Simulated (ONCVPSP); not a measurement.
## PW91 ONCV dataset for neodymium (Nd), non-relativistic all-electron reference.

ONCVPSP 4.0.1 input, shortened (lines: element, Z, core and valence counts, functional; n l f; lmax; l rc ep ncon nbas qcut; lloc lpopt rc5 dvloc0; l nproj debl; icmod fcfact rcfact), PW91, non-relativistic:

```
  Nd 60.00    9    5  -109134      upf
    1    0    2.00
    2    0    2.00
    2    1    6.00
    3    0    2.00
    3    1    6.00
    3    2   10.00
    4    0    2.00
    4    1    6.00
    4    2   10.00
    4    3    3.50
    5    0    2.00
    5    1    6.00
    5    2    0.50
    6    0    2.00
    3
    0    2.55    0.00    3    7    3.90
    1    2.25    0.00    4    8    6.50
    2    3.60    0.00    5   10    3.60
    3    0.90    0.00    5    9   22.00
    4    3    0.70    0.00
    0    2    4.00
    1    3    3.90
    2    2    0.40
    3    2    0.95
    3    4.00    1.80
```

All-electron outer shells of the reference configuration (PW91, non-relativistic, ld1.x):

| shell | level (eV) | outermost node (bohr) | outermost maximum (bohr) |
| --- | --- | --- | --- |
| 4d | -122.77 | 0.29 | 0.62 |
| 5s | -37.90 | 0.76 | 1.39 |
| 5p | -23.03 | 0.79 | 1.52 |
| 4f | -7.62 | – | 0.64 |
| 6s | -3.51 | 1.85 | 3.93 |
| 5d | -3.09 | 0.87 | 2.08 |

Calculated quality:

```
Cutoffs needed             : 177 Ha and 200 Ha (the cutoffs (Ha) at which the residual kinetic energy of the hardest occupied pseudo-wave falls to 1 and 0.1 mHa per electron)
Ghost test                 : ghosts flagged at negative energy: s at -389.9 eV, d at -54.9 eV, p at -5.4 eV; no localised positive-energy state flagged; a true bound ghost makes a file unfit for plane-wave use
Configuration tests        : tests left out (the all-electron energies of this program are off by 10 to 40 meV for near-neutral 4f atoms)
rms error of d²Exc/dni dnj : 10.08 mHa without and 4.97 mHa with the model core
```

Generation and tests took about 7.2 s on one core of a shared server CPU.
